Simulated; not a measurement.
Polarisabilities and homonuclear dispersion coefficients (atomic units). Calculated with a radial shooting solver on a logarithmic mesh with Libxc functionals: scalar-relativistic Kohn-Sham, LDA (Slater exchange, VWN5 correlation), spin-polarised, spherical densities, finite nucleus; open shells are filled with parallel spins first (spin-orbit coupling, left out, can overturn this in heavy ions); Fermi nuclear charge, rms radius of each element as measured or else 0.836 A^(1/3) + 0.57 fm. Response by self-consistent Sternheimer equations with the Hartree and adiabatic LDA kernel, the relativistic mass of each level held fixed and spin-orbit coupling left out. For heavy and open-shell atoms this level of theory can miss by tens of per cent. "Uncoupled" leaves out the induced potential. Quadrupole and octupole values are given only where no p, d or f shell is open.

species	configuration	alpha1 (bohr^3)	alpha1, uncoupled	alpha2 (bohr^5)	alpha3 (bohr^7)	C6	C8	recommended alpha1
Ac	[Rn] 6d1 7s2	183.3	373.9	-	-	3361	-	203 +/- 12
Ac+	[Rn] 7s2	95.84	167.2	2754	30810	1350	122400	-
Ac2+	[Rn] 7s1	49.90	70.89	4646	9809	459.4	36960	-
Ac3+	[Rn]	10.02	17.03	42.19	323.5	79.62	1721	-
Ac4+	[Hg] 6p5	7.945	13.31	-	-	55.51	-	-
Ac5+	[Hg] 6p4	6.359	10.55	-	-	39.11	-	-
Ac6+	[Hg] 6p3	5.109	8.442	-	-	27.66	-	-

Recommended values: Schwerdtfeger and Nagle, table of static dipole polarisabilities (2023 update), measured or computed.

Cost: 7 timed runs behind this needed 1.6 to 2 s of wall time each (median 1.6 s), on one thread (processor not recorded).
